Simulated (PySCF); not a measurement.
## Calculated NMR parameters of C#Cc1nnc(C2CC2)o1

```
Formula                               : C7H6N2O
SMILES                                : C#Cc1nnc(C2CC2)o1
Point group of the computed structure : C1
Degrees of unsaturation               : 6
Carbon signals                        : 6
Proton signals                        : 4
```

Structure with atom numbers: `[CH:1]#[C:2][c:3]1[n:4][n:5][c:6]([CH:7]2[CH2:8][CH2:9]2)[o:10]1`. Each H is labelled by its parent atom. Ha(C8), Ha(C9) are cis to C6 on the ring; Hb(C8), Hb(C9) are trans to C6 on the ring.

- structure optimised with GFN2-xTB
- shieldings: GIAO PBE0/pcSseg-1
- program: PySCF 2.14.0 with density-fitted response routines
- single conformer, no relativistic terms, isolated molecule, averaged over atoms made equivalent by symmetry, fast rotation or ring inversion

Referencing at the same level of theory: 1H (σref 31.72) and 13C (σref 186.93) vs TMS; NH3 for 15N (σref 267.73); 17O (σref 336.08) vs H2O.

| carbon | δC, type | δH (multiplicity) | HMBC from (2–3 bonds) | span of the C tensor (ppm) |
| --- | --- | --- | --- | --- |
| C1 | 94.4, CH | 3.11 (s) | – | 191 |
| C2 | 74.7, C | – | H(C1) | 276 |
| C3 | 155.3, C | – | H(C1) | 138 |
| C6 | 177.5, C | – | H(C7), Ha(C8)/Ha(C9), Hb(C8)/Hb(C9) | 150 |
| C7 | 10.3, CH | 1.97 (m) | Ha(C8)/Ha(C9), Hb(C8)/Hb(C9) | 85 |
| C8/C9 | 14.7, CH2 | Ha(C8) 1.46 (m); Hb(C8) 1.22 (m) | H(C7), Ha(C8)/Ha(C9), Hb(C8)/Hb(C9) | 65 |

Other nuclei:
| atoms | nucleus | environment | δ (ppm) | σ (ppm) |
| --- | --- | --- | --- | --- |
| N4 | 15N | pyridine-type nitrogen of an azole | 377.1 | -109.3 |
| N5 | 15N | pyridine-type nitrogen of an azole | 335.0 | -67.2 |
| O10 | 17O | aromatic ring oxygen | 342.9 | -6.9 |

- Carbon types of the structure: 3 × C, 2 × CH, 2 × CH2, which accounts for all hydrogens.
- δC 177.5, 155.3: substituted aromatic carbon next to the ring oxygen.
- δC 94.4: terminal alkyne carbon; the triple bond shields along its axis, which puts it between sp3 and sp2 carbons.
- δC 74.7: alkyne carbon; the triple bond shields along its axis, which puts it between sp3 and sp2 carbons.
- δC 14.7, 10.3: three-membered-ring carbon; carbons of three-membered rings are unusually shielded.
- δH 3.11: hydrogen on a terminal alkyne carbon; it lies on the axis of the triple bond, in its shielding cone.

Shifts are as computed. Against solution values, carbons near 30 ppm lie about +3 ppm off and those near 130 ppm about +5 ppm. Of 1211 compounds with measured shifts, 218 miss one by over three times the rms of a fit or turn the order of signals round; such compounds aren't used in these exercises. Unscaled 17O shifts of doubly bonded oxygen tend to come out too high, by tens of ppm or more. Experimental scales use liquid or dissolved standards, which lie at an offset from isolated NH3 (liquid NH3: subtract about 20 ppm) and H2O (liquid H2O: subtract about 36 ppm). Unscaled 15N shifts of sp2 nitrogen come out 20 to 40 ppm too high even then. Multiplicities follow the n + 1 count of equivalent neighbours, as no J values were calculated; m marks all less simple cases, F and P coupling included.

Time and hardware: the PBE0/pcSseg-1 NMR shielding run behind this (16 atoms in its input) took 94 s of wall time on one thread (processor not recorded).
